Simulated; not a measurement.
Input (B3LYP/def2-TZVPD):

Input:
```yaml
crystal:
  periodic: [false, false, false]
  atoms:
    - {symbol: S, position_ang: [-0.04999147, -0.01908382, -0.41466625]}
    - {symbol: C, position_ang: [-0.07168400, -0.01278042, 1.22690343]}
    - {symbol: H, position_ang: [1.22996749, 0.38202373, -0.72676059]}
basis:
  gaussian:
    orbitals: def2-TZVPD
hamiltonian:
  xc: {name: B3LYP}
magnetization: {spin_polarized: true, initial_magnetization: 1}
output: {forces: true}
```

Output:

```
Functional definition: B3LYP
integrals: 0.02 GiB planned
521 factors; their error is unknown
mean field: 0.26 GiB planned
mean field evaluation 1: about -11882.6354 eV, gradient 2.3e1 eV
mean field evaluation 2: about -11873.2913 eV, gradient 4.3e1 eV
mean field evaluation 4: about -11885.6519 eV, gradient 1.8e0 eV
mean field evaluation 8: about -11885.6682 eV, gradient 5.7e-2 eV
mean field evaluation 16: about -11885.6902 eV, gradient 9.3e-5 eV
mean field -11885.69024628 eV, -436.7910601407 hartree, gradient 1.8e-5 eV, S^2 0.757112; 1 other end points of the search recorded, 0 dependent functions left out
the calculation of the forces begins
reference -11885.69044595 eV, -436.7910674783 hartree; 12, 11 occupied and 80, 81 virtual orbitals, 521 factors
Total energy: -11885.69044595 eV, -436.7910674783 hartree
Atom 0 at    -0.049991    -0.019084    -0.414666 Å, force     0.001701     0.000533    -0.000389 eV/Å
Atom 1 at    -0.071684    -0.012780     1.226903 Å, force     0.002580     0.000782    -0.003895 eV/Å
Atom 2 at     1.229967     0.382024    -0.726761 Å, force    -0.004281    -0.001316     0.004283 eV/Å
Dipole moment:     0.187867     0.055191    -0.505624 e Å
```

It need not be the lowest isomer of its formula.
